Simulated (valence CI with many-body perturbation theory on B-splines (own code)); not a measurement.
Level structure of Rn13+

Method: relativistic CI+MBPT: five valence electrons over a frozen Dirac-Fock core [Xe] 4f14, radial functions for each j: 7 s, 7 p, 8 d, 6 f, 4 g, 1 h, with the one-electron correlation potential Σ1 (screened to all orders), the two-electron term Σ2, the three-electron term Σ3, Breit, model QED; selected single and double excitations, second order for the rest, scaled by the run's own slope (own B-spline code, finite nucleus).

No measured spectrum was set against this ion. As an estimate, terms of the open shell hold to 2 to 4 % of their energy, and close levels can change places. Among the levels kept, up to 920 cm⁻¹ of a level comes from second order outside the variational space, and about a tenth of that is noise between levels of different J, which matters for small intervals. Excitations out of the core, of the other parity, are not computed and may begin above about 59.4 eV (a cautious bound); beyond it only levels of the ground parity were kept, without lifetimes.

Levels 1 to 45 of 100, with energies above the lowest level, (5d3/2^4 5d5/2) J=5/2. "Leading %" is the weight of the configuration and term that name the level; weights of strongly mixed levels are sums over their largest components and can fall short. In the jj column 3d3/2^4 stands for four electrons in 3d with j = 3/2. Lifetimes count E1, E2, E3, M1 and M2 decay at the calculated energies, and are blank where another channel may lead or the interval is too uncertain; long ones can be off by a factor of two.

| No. | Configuration | Term | J | E (eV) | Leading % | Leading jj | Lifetime | Second component |
| --- | --- | --- | --- | --- | --- | --- | --- | --- |
| 1 | 5d⁵ | ⁶S | 5/2 | 0.000 | 33 | 5d3/2^4 5d5/2 (76 %) |  | 30 % 5d⁵ ⁴P |
| 2 | 5d⁵ | ⁶S | 5/2 | 3.617 | 35 | 5d3/2^3 5d5/2^2 (66 %) | 1.08 ms | 24 % 5d⁵ ²F |
| 3 | 5d⁵ | ⁴G | 7/2 | 5.738 | 41 | 5d3/2^3 5d5/2^2 (96 %) | 1.75 ms | 22 % 5d⁵ ⁴D |
| 4 | 5d⁵ | ⁴D | 3/2 | 5.943 | 44 | 5d3/2^3 5d5/2^2 (95 %) | 571 μs | 32 % 5d⁵ ⁴P |
| 5 | 5d⁵ | ⁴G | 11/2 | 6.202 | 45 | 5d3/2^3 5d5/2^2 (94 %) |  | 35 % 5d⁵ ²H |
| 6 | 5d⁵ | ⁴G | 9/2 | 6.745 | 46 | 5d3/2^3 5d5/2^2 (88 %) | 104 ms | 20 % 5d⁵ ⁴F |
| 7 | 5d⁵ | ⁴D | 5/2 | 6.993 | 37 | 5d3/2^3 5d5/2^2 (76 %) | 2.44 ms | 20 % 5d⁵ ⁴G |
| 8 | 5d⁵ | ⁴P | 1/2 | 7.353 | 52 | 5d3/2^3 5d5/2^2 (78 %) | 19.8 ms | 25 % 5d⁵ ⁴D |
| 9 | 5d⁵ | ²F | 7/2 | 8.137 | 35 | 5d3/2^3 5d5/2^2 (89 %) | 10.6 ms | 25 % 5d⁵ ²G |
| 10 | 5d⁵ | ²D | 5/2 | 9.388 | 35 | 5d3/2^2 5d5/2^3 (67 %) | 350 μs | 19 % 5d⁵ ⁴G |
| 11 | 5d⁵ | ²D | 3/2 | 10.069 | 51 | 5d3/2^3 5d5/2^2 (67 %) | 2.14 ms | 26 % 5d⁵ ⁴F |
| 12 | 5d⁵ | ⁴D | 7/2 | 10.376 | 50 | 5d3/2^2 5d5/2^3 (93 %) | 753 μs | 33 % 5d⁵ ⁴G |
| 13 | 5d⁵ | ²I | 11/2 | 10.709 | 55 | 5d3/2^2 5d5/2^3 (95 %) | 1.03 ms | 41 % 5d⁵ ⁴G |
| 14 | 5d⁵ | ⁴G | 9/2 | 11.039 | 47 | 5d3/2^2 5d5/2^3 (88 %) | 1.08 ms | 41 % 5d⁵ ²G |
| 15 | 5d⁵ | ⁴D | 1/2 | 11.241 | 72 | 5d3/2^2 5d5/2^3 (93 %) | 588 μs | 15 % 5d⁵ ⁴P |
| 16 | 5d⁵ | ⁴P | 3/2 | 11.708 | 52 | 5d3/2^2 5d5/2^3 (92 %) | 294 μs | 32 % 5d⁵ ⁴F |
| 17 | 5d⁵ | ²I | 13/2 | 11.737 | 99 | 5d3/2^2 5d5/2^3 (99 %) | 4.71 ms |  |
| 18 | 5d⁵ | ²F | 5/2 | 11.992 | 41 | 5d3/2^2 5d5/2^3 (90 %) | 575 μs | 24 % 5d⁵ ⁴D |
| 19 | 5d⁵ | ²H | 9/2 | 13.108 | 51 | 5d3/2^2 5d5/2^3 (99 %) | 399 μs | 47 % 5d⁵ ⁴F |
| 20 | 5d⁵ | ²G | 7/2 | 13.362 | 60 | 5d3/2^2 5d5/2^3 (98 %) | 1.62 ms | 34 % 5d⁵ ²F |
| 21 | 5d⁵ | ⁴F | 5/2 | 13.551 | 58 | 5d3/2^2 5d5/2^3 (93 %) | 430 μs | 22 % 5d⁵ ²D |
| 22 | 5d⁵ | ²D | 3/2 | 14.084 | 87 | 5d3/2^2 5d5/2^3 (68 %) | 998 μs | 5 % 5d⁵ ⁴F |
| 23 | 5d⁵ | ²S | 1/2 | 14.671 | 44 | 5d3/2^2 5d5/2^3 (64 %) | 454 μs | 29 % 5d⁵ ⁴P |
| 24 | 5d⁵ | ²F | 7/2 | 14.736 | 42 | 5d3/2^2 5d5/2^3 (87 %) | 656 μs | 39 % 5d⁵ ²G |
| 25 | 5d⁵ | ⁴P | 5/2 | 15.877 | 36 | 5d3/2 5d5/2^4 (85 %) | 173 μs | 26 % 5d⁵ ²F |
| 26 | 5d⁵ | ²G | 9/2 | 16.022 | 66 | 5d3/2^2 5d5/2^3 (85 %) | 1.04 ms | 18 % 5d⁵ ²H |
| 27 | 5d⁵ | ⁴F | 7/2 | 17.316 | 32 | 5d3/2 5d5/2^4 (96 %) | 255 μs | 31 % 5d⁵ ²F |
| 28 | 5d⁵ | ²H | 11/2 | 17.854 | 60 | 5d3/2 5d5/2^4 (97 %) | 290 μs | 26 % 5d⁵ ²I |
| 29 | 5d⁵ | ²D | 3/2 | 17.913 | 50 | 5d3/2 5d5/2^4 (83 %) | 215 μs | 22 % 5d⁵ ⁴D |
| 30 | 5d⁵ | ²D | 5/2 | 18.575 | 65 | 5d3/2^2 5d5/2^3 (54 %) | 340 μs | 22 % 5d⁵ ²F |
| 31 | 5d⁵ | ²P | 3/2 | 18.744 | 76 | 5d3/2^2 5d5/2^3 (83 %) | 606 μs | 15 % 5d⁵ ²D |
| 32 | 5d⁵ | ²G | 9/2 | 19.128 | 70 | 5d3/2 5d5/2^4 (83 %) | 376 μs | 12 % 5d⁵ ²H |
| 33 | 5d⁵ | ²D | 5/2 | 19.834 | 66 | 5d3/2 5d5/2^4 (50 %) | 331 μs | 22 % 5d⁵ ²F |
| 34 | 5d⁵ | ²G | 7/2 | 20.238 | 64 | 5d3/2 5d5/2^4 (90 %) | 355 μs | 28 % 5d⁵ ²F |
| 35 | 5d⁵ | ²P | 1/2 | 21.881 | 68 | 5d3/2 5d5/2^4 (77 %) | 317 μs | 25 % 5d⁵ ²S |
| 36 | 5d⁵ | ²D | 3/2 | 24.378 | 76 | 5d3/2 5d5/2^4 (88 %) | 203 μs | 17 % 5d⁵ ²P |
| 37 | 5d⁵ | ²D | 5/2 | 24.839 | 59 | 5d5/2^5 (76 %) | 126 μs | 17 % 5d⁵ ²F |
| 38 | 5d⁴6s | ⁴P | 1/2 | 58.062 | 42 | 5d3/2^4 6s (89 %) | 828 ns | 34 % 5d⁴6s ⁶D |
| 39 | 5d⁴6s | ⁶D | 3/2 | 61.612 | 66 | 5d3/2^3 5d5/2 6s (90 %) |  | 26 % 5d⁴6s ⁴P |
| 40 | 5d⁴6s | ⁴D | 1/2 | 63.020 | 41 | 5d3/2^3 5d5/2 6s (87 %) |  | 31 % 5d⁴6s ²P |
| 41 | 5d⁴6s | ⁶D | 5/2 | 63.426 | 66 | 5d3/2^3 5d5/2 6s (66 %) |  | 10 % 5d⁴6s ⁴D |
| 42 | 5d⁴6s | ⁶D | 7/2 | 64.142 | 39 | 5d3/2^3 5d5/2 6s (77 %) |  | 23 % 5d⁴6s ⁴F |
| 43 | 5d⁴6s | ⁴F | 9/2 | 64.170 | 33 | 5d3/2^3 5d5/2 6s (88 %) |  | 22 % 5d⁴6s ⁶D |
| 44 | 5d⁴6s | ⁴D | 3/2 | 64.995 | 51 | 5d3/2^3 5d5/2 6s (83 %) |  | 17 % 5d⁴6s ⁴F |
| 45 | 5d⁴6s | ⁴H | 7/2 | 65.094 | 27 | 5d3/2^3 5d5/2 6s (87 %) |  | 18 % 5d⁴6s ²F |

The ionisation energy to 5d⁴ ³P0 of the next ion comes out as 264.73 eV (NIST: 264 ± 3 eV (theoretical)). All 100 levels together are meant to be complete up to 59.376 eV.

Timing: the calculation behind this took 27 min (wall time) on one thread of Intel Xeon at 2.3 GHz. The host was shared with other jobs, which can slow a run.
